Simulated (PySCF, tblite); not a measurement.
Compound: 2-ethylsulfinylpropane, C5H12OS.
Atom-mapped SMILES: `[CH3:1][CH2:2][S@@:3](=[O:4])[CH:5]([CH3:6])[CH3:7]` (hydrogens: H8, H9, H10 on C1; H11, H12 on C2; H13 on C5; H14, H15, H16 on C6; H17, H18, H19 on C7)

Computed with GFN2-xTB (tblite), gas phase: nudged elastic band of 9 images (0 to 8), spring 0.2 eV/Å², climbing image at the end, force threshold 0.05 eV/Å. No saddle search or frequency run followed, so the top image need not be a first-order saddle, and its height can exceed the method's true barrier by a kcal/mol or more.

Path: rotation about C2–S3 (sp3 carbon bound to sulfur, sulfinyl sulfur), followed by the dihedral C1–C2–S3–C5.

Image 0 (start, dihedral 76°):
```
atom  x, y, z in Å
C1      2.366   -0.516   -0.416
C2      1.723   -0.057    0.873
S3      0.362    1.178    0.537
O4      0.801    1.912   -0.653
C5     -0.931   -0.045   -0.061
C6     -1.630   -0.610    1.160
C7     -1.871    0.718   -0.974
H8      1.778   -1.287   -0.908
H9      2.445    0.340   -1.087
H10     3.364   -0.909   -0.236
H11     2.437    0.490    1.487
H12     1.297   -0.866    1.460
H13    -0.414   -0.824   -0.622
H14    -0.940   -1.155    1.800
H15    -2.073    0.196    1.741
H16    -2.424   -1.293    0.860
H17    -2.562    0.041   -1.473
H18    -1.294    1.249   -1.727
H19    -2.445    1.447   -0.405
```

Image 8 (end, +0.009 eV, dihedral -176°):
```
atom  x, y, z in Å
C1      2.984   -0.083    0.079
C2      1.560   -0.600    0.111
S3      0.419    0.822   -0.250
O4      0.547    1.049   -1.691
C5     -1.180   -0.137   -0.008
C6     -1.521   -0.091    1.469
C7     -2.229    0.531   -0.875
H8      3.172    0.407   -0.874
H9      3.144    0.640    0.876
H10     3.697   -0.897    0.199
H11     1.299   -1.004    1.086
H12     1.395   -1.345   -0.666
H13    -1.009   -1.161   -0.345
H14    -0.777   -0.612    2.066
H15    -1.569    0.943    1.806
H16    -2.488   -0.556    1.653
H17    -3.152   -0.046   -0.885
H18    -1.855    0.618   -1.893
H19    -2.445    1.531   -0.504
```

Q: What do the inner images look like?

A: 
Image 1: +0.016 eV, dihedral 89°
```
atom  x, y, z in Å
C1      2.507   -0.439   -0.414
C2      1.695   -0.136    0.824
S3      0.368    1.135    0.457
O4      0.806    1.812   -0.767
C5     -0.981   -0.067   -0.057
C6     -1.655   -0.549    1.213
C7     -1.928    0.689   -0.968
H8      1.978   -1.116   -1.081
H9      2.690    0.492   -0.951
H10     3.464   -0.885   -0.153
H11     2.314    0.326    1.592
H12     1.210   -1.014    1.241
H13    -0.510   -0.887   -0.602
H14    -0.961   -1.093    1.849
H15    -2.038    0.301    1.774
H16    -2.490   -1.207    0.978
H17    -2.662    0.018   -1.411
H18    -1.363    1.169   -1.764
H19    -2.454    1.460   -0.407
```

Image 2: +0.048 eV, dihedral 103°
```
atom  x, y, z in Å
C1      2.641   -0.367   -0.391
C2      1.670   -0.218    0.759
S3      0.375    1.086    0.369
O4      0.793    1.698   -0.894
C5     -1.034   -0.083   -0.052
C6     -1.673   -0.489    1.263
C7     -1.987    0.672   -0.957
H8      2.203   -0.945   -1.201
H9      2.892    0.618   -0.781
H10     3.556   -0.858   -0.065
H11     2.174    0.151    1.651
H12     1.164   -1.149    0.998
H13    -0.614   -0.940   -0.581
H14    -0.968   -1.023    1.897
H15    -2.010    0.396    1.798
H16    -2.534   -1.133    1.091
H17    -2.756    0.011   -1.353
H18    -1.433    1.104   -1.788
H19    -2.469    1.479   -0.409
```

Image 3: +0.071 eV, dihedral 116°
```
atom  x, y, z in Å
C1      2.757   -0.300   -0.345
C2      1.646   -0.294    0.682
S3      0.384    1.037    0.265
O4      0.772    1.565   -1.045
C5     -1.083   -0.095   -0.046
C6     -1.676   -0.434    1.307
C7     -2.045    0.661   -0.942
H8      2.422   -0.763   -1.270
H9      3.054    0.721   -0.574
H10     3.624   -0.843    0.025
H11     2.022   -0.021    1.668
H12     1.147   -1.258    0.747
H13    -0.714   -0.983   -0.562
H14    -0.958   -0.964    1.929
H15    -1.968    0.478    1.823
H16    -2.561   -1.060    1.195
H17    -2.845    0.011   -1.293
H18    -1.505    1.050   -1.803
H19    -2.485    1.499   -0.405
```

Image 4 (top): +0.073 eV, dihedral 130°
```
atom  x, y, z in Å
C1      2.850   -0.239   -0.283
C2      1.623   -0.365    0.595
S3      0.397    0.988    0.152
O4      0.742    1.423   -1.204
C5     -1.121   -0.102   -0.040
C6     -1.667   -0.380    1.347
C7     -2.095    0.653   -0.924
H8      2.627   -0.575   -1.293
H9      3.164    0.801   -0.341
H10     3.673   -0.832    0.111
H11     1.863   -0.196    1.643
H12     1.155   -1.341    0.487
H13    -0.802   -1.019   -0.539
H14    -0.939   -0.911    1.956
H15    -1.915    0.555    1.844
H16    -2.572   -0.984    1.288
H17    -2.922    0.014   -1.229
H18    -1.575    1.000   -1.815
H19    -2.495    1.518   -0.399
```

Image 5: +0.058 eV, dihedral 144°
```
atom  x, y, z in Å
C1      2.922   -0.184   -0.207
C2      1.599   -0.434    0.489
S3      0.410    0.940    0.036
O4      0.705    1.290   -1.355
C5     -1.149   -0.107   -0.033
C6     -1.645   -0.323    1.382
C7     -2.139    0.641   -0.905
H8      2.824   -0.386   -1.271
H9      3.218    0.856   -0.090
H10     3.704   -0.820    0.202
H11     1.699   -0.383    1.572
H12     1.182   -1.398    0.206
H13    -0.878   -1.051   -0.511
H14    -0.910   -0.857    1.980
H15    -1.847    0.635    1.858
H16    -2.567   -0.901    1.377
H17    -2.992    0.013   -1.156
H18    -1.646    0.946   -1.826
H19    -2.499    1.532   -0.394
```

Image 6: +0.039 eV, dihedral 158°
```
atom  x, y, z in Å
C1      2.970   -0.140   -0.118
C2      1.578   -0.496    0.366
S3      0.419    0.897   -0.075
O4      0.657    1.185   -1.491
C5     -1.167   -0.113   -0.028
C6     -1.609   -0.262    1.414
C7     -2.179    0.624   -0.885
H8      3.010   -0.207   -1.202
H9      3.220    0.880    0.166
H10     3.714   -0.813    0.304
H11     1.539   -0.583    1.450
H12     1.229   -1.419   -0.092
H13    -0.938   -1.082   -0.477
H14    -0.868   -0.795    2.003
H15    -1.768    0.718    1.860
H16    -2.547   -0.814    1.465
H17    -3.054    0.005   -1.074
H18    -1.720    0.883   -1.837
H19    -2.497    1.541   -0.393
```

Image 7: +0.028 eV, dihedral 174°
```
atom  x, y, z in Å
C1      2.995   -0.108   -0.002
C2      1.561   -0.554    0.211
S3      0.422    0.858   -0.199
O4      0.587    1.097   -1.635
C5     -1.176   -0.119   -0.026
C6     -1.550   -0.189    1.441
C7     -2.221    0.597   -0.861
H8      3.203   -0.021   -1.065
H9      3.160    0.864    0.458
H10     3.693   -0.821    0.434
H11     1.373   -0.809    1.252
H12     1.311   -1.395   -0.433
H13    -0.987   -1.113   -0.437
H14    -0.796   -0.713    2.023
H15    -1.663    0.815    1.846
H16    -2.497   -0.713    1.563
H17    -3.118   -0.010   -0.971
H18    -1.813    0.803   -1.849
H19    -2.493    1.543   -0.396
```

The largest changes of bonds and angles from start to top: C2–S3 1.868 → 1.879 Å, C1–H9 1.090 → 1.087 Å, C1–C2 1.512 → 1.515 Å, S3–C2–H12 107.7 → 110.0°, C1–C2–H12 113.7 → 111.4°, C2–C1–H9 108.5 → 110.1°. GFN2-xTB torsional profiles can miss by a kcal/mol or more and can put conformers in the wrong order.

Q: What do single points at PBE0/pcSseg-1 (PySCF, no dispersion term) give on some images?

A: 
| image | GFN2-xTB E (eV) | DFT E (eV) | HOMO (eV) | LUMO (eV) | dipole (D) |
| --- | --- | --- | --- | --- | --- |
| 0 | 0.000 | 0.000 | -6.48 | 0.88 | 3.60 |
| 2 | 0.048 | 0.067 | -6.42 | 0.89 | 3.56 |
| 4 | 0.073 | 0.100 | -6.38 | 0.74 | 3.57 |
| 6 | 0.039 | 0.041 | -6.42 | 0.74 | 3.62 |
| 8 | 0.009 | 0.018 | -6.46 | 0.75 | 3.66 |

Energies count from image 0 at each level. At the GFN2-xTB top the DFT energy is 2.3 kcal/mol against 1.7; the geometries weren't optimised at the DFT level.

What follows is the cost of the whole band run. Time: 6.6 s of wall time; peak memory 0.19 GiB. Hardware: one thread, Arm Neoverse N1 (aarch64) (shared host).
